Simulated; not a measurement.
Values are calculated unless marked as measured or tabulated.
Exchange energies: the exact (Fock) value of the Kohn-Sham orbitals and density-functional approximations, in hartree. Species: Ti4+ [Ar]; Rf3+ [Rn] 5f14 7s1. Level of theory: non-relativistic Kohn-Sham, exchange-only LDA, spin-polarised, spherical densities, point nucleus (a radial shooting solver on a logarithmic mesh with Libxc functionals). Every spin shell is full or empty, so the densities are truly spherical. Functionals are evaluated on that one density, not self-consistently.

functional      Ti4+      Rf3+
exact       -39.5934  -527.100
LDA          -36.716   -509.46
B88          -39.591   -527.50
PBE          -39.378   -525.50
PBEsol       -38.311   -518.73
revPBE       -39.515   -525.86
RPBE         -39.560   -526.00
OPTX         -39.681   -538.84
AM05         -37.045   -510.28
SOGGA        -38.296   -518.70
B86b         -39.610   -527.11
G96          -39.654   -529.75
EV93         -39.891   -524.22
r2SCAN       -39.594   -525.92
MS2          -39.578   -523.62
MVS          -39.524   -527.30

Of two timed runs behind this, the shorter needed 0.18 s of wall time and the longer 0.5 s, on one thread (processor not recorded).
